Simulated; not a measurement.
Reactions of F₃H₃SiSn, SMILES `F[Si](F)(F)[SnH3]`.

Isolated molecules relaxed with PBE0-D4/def2-TZVP; ΔE leaves out vibrations. CBS: MP2 limit from def2 TZ/QZ plus the TZ coupled-cluster correction, frozen cores. This one scheme is used for every species. Functionals use def2-TZVPP. def2 core potentials past Kr. For Br, Ga, Sn outer-core shells are correlated without core-valence functions, which leaves a few kJ/mol of doubt a bond. Scalar relativity is left out up to krypton. Each species was taken in one conformer, which may not be the lowest.

```
                                                                          reaction  ωB97M-V (eV)  MP2/CBS(def2) (eV)
                    `F[Si](F)(F)[SnH3]` + `N=C=O` → `O=C=[N][SnH3]` + `F[SiH](F)F`         -0.33               -0.46
                             `F[Si](F)(F)[SnH3]` + H–F → `F[Si](F)(F)F` + `[SnH4]`         -1.39               -1.33
                            `F[Si](F)(F)[SnH3]` + HBr → `F[Si](F)(F)Br` + `[SnH4]`         -0.75               -0.76
                       `F[Si](F)(F)[SnH3]` + `C=C` → `C=[CH][SnH3]` + `F[SiH](F)F`          0.35                0.23
`F[Si](F)(F)[SnH3]` + `[CH3][AlH][SiH3]` → `[CH3][AlH][SiH2][SnH3]` + `F[SiH](F)F`         -0.24               -0.37
            `F[Si](F)(F)[SnH3]` + `[OH][GaH2]` → `[OH][GaH][Si](F)(F)F` + `[SnH4]`          0.08                0.15
                `F[Si](F)(F)[SnH3]` + `O[SiH3]` → `[SiH3][O][SnH3]` + `F[SiH](F)F`         -0.20               -0.31
               `F[Si](F)(F)[SnH3]` + `N[SiH3]` → `[SiH3][NH][SnH3]` + `F[SiH](F)F`          0.12               -0.02
 `F[Si](F)(F)[SnH3]` + `O[Si](Cl)(Cl)Cl` → `F[Si](F)(F)O[Si](Cl)(Cl)Cl` + `[SnH4]`         -1.15               -1.13
```

Task: Give the CCSD(T)/CBS values in the same order. (Best estimate.)

Result: the program gave: -0.40, -1.34, -0.71, 0.29, -0.32, 0.11, -0.28, 0.03, -1.14 eV.

Largest T1 diagnostic: 0.018, for `N=C=O`.

Wall times of runs on species here (2 to 13 atoms): PBE0-D4/def2-TZVPP single point (21 runs), 0.15 to 9 s each on 2 to 4 threads, plus one NVIDIA H100 GPU for one of the runs; PBE0-D4/def2-TZVP vibrational analysis (20 runs), 1.2 s to 5.5 min each on 2 to 4 threads, plus one NVIDIA H100 GPU for one of the runs. They ran on various AMD EPYC and Arm Neoverse processors (where recorded). Some hosts and some GPUs were shared, and the program was a development build.
